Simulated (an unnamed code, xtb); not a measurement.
Ligand exchange: KF + SnH3(NH2) → KNH2 + SnH3F

Species: KF, singlet; SnH3(NH2), singlet; KNH2 `[NH2][K]`, singlet; SnH3F `[F][SnH3]`, singlet. The partners trade F for NH2: K–F and Sn–NH2 bonds give way to K–NH2 and Sn–F.

Shapes, held fixed at every level: PBE0-D4/def2-TZVP. Programs: unnamed code, xtb 6.7.1. The zero-point and thermal change to 298 K, harmonic and unscaled (PBE0-D4/def2-TZVP), is -5.5 kJ/mol.

| level | kind | ΔH(298 K) (kJ/mol) | less CCSD(T)/def2-TZVPP | core time (sum over the molecules) |
| --- | --- | --- | --- | --- |
| GFN1-xTB | semi-empirical | +138.7 | +49.4 | – |
| SPW92/def2-TZVPP | LDA | +94.4 | +5.1 | 5 s |
| PBE-D4/def2-TZVPP | GGA | +90.6 | +1.3 | 8.4 s |
| PBE0-D4/def2-TZVPP | global hybrid | +93.8 | +4.5 | 8.4 s |
| wB97M-V/def2-TZVPP | range-separated hybrid | +88.5 | -0.8 | 38 s |
| B2PLYP/def2-TZVPP | double hybrid | +88.8 | -0.5 | 16 s |
| MP2/def2-SVP | perturbation theory | +91.2 | +1.9 | – |
| CCSD/def2-TZVPP | coupled cluster or CI | +90.0 | +0.7 | – |
| CCSD(T)/def2-TZVPP | coupled cluster or CI | +89.3 | 0.0 | 84 s |

The highest level, CCSD(T)/def2-TZVPP, gives ΔH(298 K) = +89.3 kJ/mol; the levels span +88.5 to +138.7. The column of differences is taken from that level and isn't an error. No measured value is set beside it here. For atoms past krypton def2 sets carry core potentials with scalar relativity. Correlated rows may include outer-core shells of K, Sn, which these sets cover unevenly. Core time is wall time times threads, on shared x86 and Arm servers, and rough.

Run times: 36 timed runs behind this (inputs of 2 to 7 atoms), on 1 to 2 threads of various Arm Neoverse and Intel Xeon processors (where recorded). Among them: PBE0-D4/def2-TZVP vibrational analysis in the unnamed code (4 runs), 3.5 to 56 s each on 2 threads. The times give a sense of scale, and aren't a controlled comparison. Some hosts were shared, so the times are rough. The unnamed code was a development build.
